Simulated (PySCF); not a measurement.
# Excitation energy of Po⁺ by level of theory

Po⁺ [Xe] 4f14 5d10 6s2 6p3 (4S) → Po⁺ [Xe] 4f14 5d10 6s1 6p4 (4P), as a difference of total energies. All numbers are calculated (PySCF 2.14, scalar relativity by spin-free X2C-1e, in ANO-RCC-VTZP). Correlated levels: valence: [Xe] 4f14 5d10 frozen. The calculations carry no spin-orbit coupling.

| method | excitation energy (eV) |
| --- | --- |
| UHF | 11.474 |
| MP2 (valence) | 11.336 |
| SCS-MP2 (valence) | 11.306 |
| CCSD (valence) | 10.764 |
| CCSD(T) (valence) | 10.518 |

**Question.** How much does correlation contribute at CCSD(T) (valence)?

**Answer.** 10.518 − (11.474) = -0.956 eV, measured against UHF.

Spin-orbit coupling is strong in these open shells (close to jj coupling). The scalar numbers leave it out and a first-order estimate fails, so it can dominate the gap to the real levels.

The coupled-cluster amplitudes are large for the upper state (T1 above 0.03 or a double amplitude above 0.15), so a single reference is strained.
